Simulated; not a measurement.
One start relaxed at several levels (unnamed code in def2-TZVP with def2 ECPs; correlated levels with the program's default frozen cores; the program runs unrestricted): InCl, multiplicity 3.

```xyz
2

In    -0.7420    -0.6691    -0.6789
Cl     0.7420     0.6691     0.6789
```
Charge 0, spin multiplicity 3.

CCSD(T) started from a stationary point reached with PBE0/def2-TZVP with def2 ECPs. Bonds are judged by distance (1.2 times the sum of covalent radii, 1.32 for bridging hydrogen, 1.5 where pieces are held stiffly; atoms across a flat four-ring of two O, N, S or halogen bridges, and doubly bridged s-block atoms, are not joined).

The multiplicity alone is fixed; the levels may sit in different spatial states.

```tsv
level	first stationary point	lowering from it (kcal/mol)	final structure	point group	Cl–In bonds (Å)	lowest mode (cm⁻¹)	rough cost (core-s, shared machine)
PBE	minimum	0.0	same bonds	C∞v	2.392	292	20
r2SCAN	minimum	0.0	same bonds	C∞v	2.355	324	50
B3LYP (VWN5)	minimum	0.0	same bonds	C∞v	2.404	284	20
PBE0	minimum	0.0	same bonds	C∞v	2.356	321	20
CCSD(T)	minimum	0.0	same bonds	C∞v	…	…	600 (from a pre-relaxed start)
```

Problem. Estimate the withheld CCSD(T) entries.

Solution. 
- CCSD(T), Cl–In bonds (Å): 2.350
- CCSD(T), lowest mode (cm⁻¹): 339

Spin–orbit coupling is left out, which matters for heavy atoms.
PBE: At this level the state lies 81.6 kcal/mol above the end found at multiplicity 1.
PBE, r2SCAN, B3LYP (VWN5), PBE0: At the end point <S²> = 2.00.
r2SCAN: At this level the state lies 77.8 kcal/mol above the end found at multiplicity 1.
B3LYP (VWN5): At this level the state lies 83.3 kcal/mol above the end found at multiplicity 1.
PBE0: At this level the state lies 78.6 kcal/mol above the end found at multiplicity 1.
CCSD(T): At this level the state lies 79.8 kcal/mol above the end found at multiplicity 1.
CCSD(T): At the end point <S²> of the reference = 2.01.
CCSD(T): Frozen orbitals beyond the core potentials: 9.
